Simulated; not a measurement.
The gradient vanishes at this geometry of LiO4.

```xyz
5

O      1.2584    -0.1371    -0.1799
O     -0.6593     1.1587    -0.1707
O     -0.4971    -1.1500    -0.1487
Li    -0.0408     0.1313     1.2861
O     -0.0611     0.1032    -0.7869
```
Charge 0, spin multiplicity 2.

Q: A frequency calculation with B3LYP (VWN5)-D3(BJ)/def2-TZVP, unrestricted follows. What does it show?

A: Minimum. Modes (cm⁻¹): 236, 335, 407, 432, 536, 605 (the lowest ones). The finite-difference Hessian keeps the D3 coordination weights fixed. Another start of this set ends 73.4 kcal/mol lower at this level (planar, 6 bonds (1 Li with 4 neighbours, 4 O with 2 neighbours); C2v); that solution is a broken-symmetry doublet with <S²> = 1.77. At the geometry shown above, <S²> = 0.76. The multiplicity was held at 2; other spin states were not compared, and one may lie lower.
